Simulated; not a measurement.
Results of a calculation; reference values are marked as such.
All-electron atom: Rg I in [Rn] 5f14 6d10 7s1 (a chosen configuration; the ground configuration is not known). Code: a radial shooting solver on a logarithmic mesh with Libxc functionals. Model: Dirac Kohn-Sham, BLYP, spin-unpolarised, spherical densities, finite nucleus; Fermi nuclear charge, rms radius 6.05 fm (estimated from 0.836 A^(1/3) + 0.57 fm).

Normalised radial functions P(r) = r R(r) (large component), r in bohr:

r	6p1/2	5f7/2
0.0009876	0.0419	0.0000
0.001571	0.0594	0.0000
0.002518	0.0852	0.0000
0.004005	0.1223	0.0000
0.006421	0.1738	0.0001
0.01021	0.2305	0.0005
0.01637	0.2576	0.0027
0.02625	0.1702	0.0133
0.04174	-0.0945	0.0561
0.06692	-0.3466	0.1961
0.1064	-0.0597	0.4898
0.1706	0.4750	0.7374
0.2714	-0.1430	0.2915
0.4351	-0.5928	-0.8549
0.6975	0.7696	-1.2692
1.109	1.0923	-0.6756
1.779	0.3322	-0.1536
2.829	0.0278	-0.0141
4.535	0.0004	-0.0003
7.212	0.0000	0.0000

6p1/2: eigenvalue -88.025 eV, 4 radial nodes at r = 0.0363, 0.111, 0.255, 0.550 bohr, <r> = 1.02 bohr, 90 % of the charge inside 1.45 bohr. 5f7/2: eigenvalue -59.494 eV, 1 radial node at r = 0.309 bohr, <r> = 0.741 bohr, 90 % of the charge inside 1.12 bohr.

Run time: the calculation behind this took 0.23 s on one thread (processor not recorded).
